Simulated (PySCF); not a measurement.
# What settings do to a single point of Dy(Cp)2(NH2)

The sound run of Dy(Cp)2(NH2) (singlet in the valence; each metal's 4f electrons, 9 of them, lie in its core potential, out of spins and levels) uses PySCF 2.14.0, RKS r2SCAN, Dy lcecp-1-SVP with ECP55, C def2-SVP, H def2-SVP, N def2-SVP; non-relativistic Hamiltonian with scalar-relativistic core potentials where named; density fitting; no spin-orbit coupling, grid (50, 194), threshold 1e-8 Eh and 55 cycles, at the relaxed geometry:

```xyz
24

Dy    0.0000    0.0000   -0.2097
C     2.2351   -1.1742    0.6999
C     2.6616   -0.3369   -0.3682
C     2.4695    1.0111    0.0293
C     1.9264    1.0096    1.3460
C     1.7910   -0.3417    1.7622
H     2.2806   -2.2659    0.7159
H     3.0714   -0.6730   -1.3221
H     2.7151    1.8941   -0.5647
H     1.6909    1.8912    1.9467
H     1.4163   -0.6806    2.7301
C    -2.2351    1.1742    0.6999
C    -2.6616    0.3369   -0.3682
C    -2.4695   -1.0111    0.0293
C    -1.9264   -1.0096    1.3460
C    -1.7910    0.3417    1.7622
H    -2.2806    2.2659    0.7159
H    -3.0714    0.6730   -1.3221
H    -2.7151   -1.8941   -0.5647
H    -1.6909   -1.8912    1.9467
H    -1.4163    0.6806    2.7301
N     0.0000    0.0000   -2.3850
H    -0.8125   -0.0184   -3.0031
H     0.8125    0.0184   -3.0031
```

There Dy1 has a Mulliken charge of 0.77 e and the dipole about the centre of mass is 0.33 D. Each run below changes one thing and starts from free metal ions and neutral atoms unless it says otherwise; with 55 cycles, smearing, a level shift and second-order steps follow where DIIS fails, and their cycles count. Energy shifts count from the sound run. On f atoms grids over 110 angular points are at least (60, 302).

| change | outcome | cycles | energy shift (eV) | largest force component (eV/Å) | charge on Dy1 (e) | dipole about the centre of mass (D) |
| --- | --- | --- | --- | --- | --- | --- |
| start from the bare core Hamiltonian, limit 62 cycles | converged | 16 | 0.0000 | 0.01 | 0.77 | 0.33 |
| all coordinates × 0.94 | converged | 10 | 3.55 | 3.02 | 0.55 | 0.48 |
| grid (99, 590) | converged | 10 | -0.0100 | 0.02 | 0.77 | 0.33 |
| spin (2S) set to 8, limit 92 cycles | not converged | 63 | – | – | – | – |

Problem. How does the run with this change end: threshold 0.0001?

Solution. outcome converged, cycles 7, energy shift (eV) 0.0002, largest force component (eV/Å) 0.02, charge on Dy1 (e) 0.78, dipole about the centre of mass (D) 0.36.

Forces carry noise of the integration grid, about 0.01 to 0.03 eV/Å.

No frequency check is given that shows the relaxed geometry to be a minimum. An lcecp potential fixes the number of 4f electrons, so in runs with it no electron can move into or out of that shell.

Time and hardware: 7 timed runs behind this (inputs of 24 atoms; 1 unconverged or failed) lasted 41 s to 19 min of wall time each (median 67 s), on 4 threads of Arm Neoverse N1. The hosts were shared with other jobs, which can slow a run.
